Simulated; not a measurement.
Results of a calculation; reference values are marked as such.
Fr2+, configuration [Xe] 4f14 5d10 6p5 5f2 (not the ground configuration). Level of theory: Dirac Kohn-Sham, PW91, spin-unpolarised, spherical densities, finite nucleus; open shells fill j = l - 1/2 first; Fermi nuclear charge, rms radius 5.6951 fm (a radial shooting solver on a logarithmic mesh with Libxc functionals).

Unscreened Slater integrals over Kohn-Sham orbitals (cm^-1). Large and small components are both included. Empty in this configuration: 5f7/2.

integral          value
F0(5f5/2,5f5/2)   84395
F2(5f5/2,5f5/2)   38963
F4(5f5/2,5f5/2)   24367
F0(5f5/2,6p3/2)   86967
F2(5f5/2,6p3/2)   42298
G2(5f5/2,6p3/2)   35657
G4(5f5/2,6p3/2)   24712
F0(5f5/2,6p1/2)   91826
G2(5f5/2,6p1/2)   38638
F0(5f5/2,5d5/2)  111540
F2(5f5/2,5d5/2)   41656
F4(5f5/2,5d5/2)   24296
G1(5f5/2,5d5/2)   42904
G3(5f5/2,5d5/2)   25874
G5(5f5/2,5d5/2)   18206
F0(5f5/2,5f7/2)   83116
F2(5f5/2,5f7/2)   38332
F4(5f5/2,5f7/2)   23959
G2(5f5/2,5f7/2)   38312
G4(5f5/2,5f7/2)   23950
G6(5f5/2,5f7/2)   17210
F0(6p3/2,6p3/2)   90861
F2(6p3/2,6p3/2)   49876
F0(6p3/2,6p1/2)   95514
G2(6p3/2,6p1/2)   50281
F0(6p3/2,5d5/2)  111050
F2(6p3/2,5d5/2)   36160
G1(6p3/2,5d5/2)   11401
G3(6p3/2,5d5/2)   10619
F0(6p3/2,5f7/2)   85706
F2(6p3/2,5f7/2)   41744
G2(6p3/2,5f7/2)   35430
G4(6p3/2,5f7/2)   24492
F0(6p1/2,6p1/2)  101330
F0(6p1/2,5d5/2)  121950
G3(6p1/2,5d5/2)   15920
F0(6p1/2,5f7/2)   90340
G4(6p1/2,5f7/2)   26069
F0(5d5/2,5d5/2)  189220
F2(5d5/2,5d5/2)  100120
F4(5d5/2,5d5/2)   67737
F0(5d5/2,5f7/2)  108830
F2(5d5/2,5f7/2)   39702
F4(5d5/2,5f7/2)   22939
G1(5d5/2,5f7/2)   40168
G3(5d5/2,5f7/2)   24216
G5(5d5/2,5f7/2)   17039
F0(5f7/2,5f7/2)   81889
F2(5f7/2,5f7/2)   37755
F4(5f7/2,5f7/2)   23592
F6(5f7/2,5f7/2)   16949

The run behind this took 0.23 s (wall time) on one thread (processor not recorded).
